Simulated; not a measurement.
GaMe2(chelate): PBE0-D4/def2-TZVP single points on relaxed structures, gas phase. Binding counts from free atoms in the multiplicity of their measured ground term, without zero-point energy. The structures are stationary points that may keep the symmetry of their start.

Q: Estimate the order by vertical triplet (eV), lowest first.
A. GaMe2(k2-BH4) (C2H10BGa) (singlet)
B. GaMe2(hfac) (C7H7F6GaO2) (singlet)
C. GaMe2(acac) (C7H13GaO2) (singlet)

A: B (2.55), C (3.03), A (5.90).

In full:

```
                 species  atoms    state            geometry  HOMO (eV)  LUMO (eV)  gap (eV)  vertical IE (eV)  vertical triplet (eV)  binding per atom (eV)  point group (within 0.1 Å)
GaMe2(k2-BH4) (C2H10BGa)     14  singlet  r2SCAN-D4/def2-SVP      -8.14      -0.53      7.61             10.06                   5.90                   3.48                          Cs
 GaMe2(acac) (C7H13GaO2)     23  singlet  r2SCAN-D4/def2-SVP      -6.69      -1.57      5.12              8.30                   3.03                   4.31                           –
GaMe2(hfac) (C7H7F6GaO2)     23  singlet     PBE-D4/def2-SVP      -7.70      -3.14      4.56              9.32                   2.55                   4.45                           –
```

The gap (eV) runs from 4.56 (GaMe2(hfac)) to 7.61 (GaMe2(k2-BH4)). The vertical IE (eV) runs from 8.30 (GaMe2(acac)) to 10.06 (GaMe2(k2-BH4)). The vertical triplet (eV) runs from 2.55 (GaMe2(hfac)) to 5.90 (GaMe2(k2-BH4)).

Timing: 12 of the runs behind this (inputs of 14 to 23 atoms) needed 3.2 to 86 s of wall time each (median 9 s), on 2 threads of AMD EPYC 7R13, plus one NVIDIA H100 GPU for 8 of the runs. The hosts and some GPUs were shared, so the times are rough. The program was a development build.
